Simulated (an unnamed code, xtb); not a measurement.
# Isomers of C6H6F+ in order of energy

4 gas-phase structures of C6H6F+, from a drawn sample of its isomers (lower ones may exist). Each was relaxed with GFN2-xTB:

A. `FC1=CC=C[CH+]C1`, a singlet
B. `FC1=C[CH+]CC=C1`, a singlet
C. `F/C=C1\C=C[CH+]C1`, a singlet
D. `F[C@@H]1C=CC=C[CH+]1`, a singlet

Which do you expect lowest at r2SCAN-D4/def2-SVP, and how would the others follow?

Calculated order at r2SCAN-D4/def2-SVP: B (0.0), A (8.8), C (55.3), D (93.3) kJ/mol.

Energies above the lowest of each column, in kJ/mol; the last columns are at B3LYP-D3(BJ)/def2-SVP geometries and were run for some of them only (a dash: not run or not comparable):

```json
{"structure": "B", "GFN2-xTB": "0.0", "HF/STO-3G": "0.0", "r2SCAN-D4/def2-SVP": "0.0", "B3LYP-D3(BJ)/def2-SVP": "0.0", "CCSD(T)/def2-SVP + ΔMP2/def2-TZVPP": "0.0"}
{"structure": "A", "GFN2-xTB": "4.0", "HF/STO-3G": "10.5", "r2SCAN-D4/def2-SVP": "8.8", "B3LYP-D3(BJ)/def2-SVP": "8.2", "CCSD(T)/def2-SVP + ΔMP2/def2-TZVPP": "11.1"}
{"structure": "C", "GFN2-xTB": "57.3", "HF/STO-3G": "59.3", "r2SCAN-D4/def2-SVP": "55.3", "B3LYP-D3(BJ)/def2-SVP": "56.7", "CCSD(T)/def2-SVP + ΔMP2/def2-TZVPP": "52.8"}
{"structure": "D", "GFN2-xTB": "80.2", "HF/STO-3G": "119.6", "r2SCAN-D4/def2-SVP": "93.3", "B3LYP-D3(BJ)/def2-SVP": "–", "CCSD(T)/def2-SVP + ΔMP2/def2-TZVPP": "–"}
```

Every level run on B puts it lowest or level with the lowest. Frequencies (GFN2-xTB) were run for A, B, C alone. ΔMP2 is the change of the MP2 energy from the smaller to the larger basis.

Over these structures GFN2-xTB departs from r2SCAN-D4/def2-SVP by 5.0 kJ/mol on average once a common shift is removed. The r2SCAN-D4/def2-SVP energy: about 3.3 s on a shared host. (unnamed code, xtb 6.7.1.)

Hardware for the timed runs behind this: 2 threads of Intel Xeon at 2.7 GHz. The machines were shared with other jobs. The unnamed code was a development build.
